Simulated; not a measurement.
Species: HB₃O, SMILES `B=BB=O` (charge 0, multiplicity 1).

### Question
Give a relaxed geometry from CAM-B3LYP-D3(BJ)/def2-TZVP.

### Answer
Several could match; the one computed here: the end point of this relaxation (other conformers can exist; outside a Z-matrix the atoms follow the SMILES, hydrogens last).
This is the closed-shell singlet. The triplet was not computed here and may lie lower, as it does in linear HB=BH.
Cartesian coordinates (Å) in one orientation:
```xyz
5

B     -1.529    -0.180     0.341
B     -0.044    -0.005     0.090
B      1.536     0.181    -0.177
O      2.713     0.319    -0.376
H     -2.676    -0.315     0.534
```
